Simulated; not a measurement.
The numbers below are computed, except where a source is named.
Task: Successive ionisation energies (eV) of one element, from differences of total energies of ions in their ground configurations, starting at charge 66: 4527.4, 4858.0, 4942.0, 5026.3, 5110.7, 5195.1, 5279.3, 5495.2, 5574.3, 9948.9, 10144.0, 10340.5, 10538.3, 10737.4, 10937.8, 11139.4, 11342.2, 11546.2, 11751.2, 12293.7, 12469.4, 12645.4. Level of theory: non-relativistic Kohn-Sham, LDA (Slater exchange, Perdew-Wang correlation), spin-unpolarised, spherical densities, point nucleus; relativity is left out, which matters for an element this heavy (a radial shooting solver on a logarithmic mesh with Libxc functionals). Which element is it?

Result: Lawrencium (Z = 103). The first species listed is Lr66+ in [Kr] 4d1, the last Lr87+ in [Ne] 3s2 3p4.

Run times: 23 timed runs behind this took 0.04 to 0.07 s of wall time each (median 0.05 s), on one thread (processor not recorded).
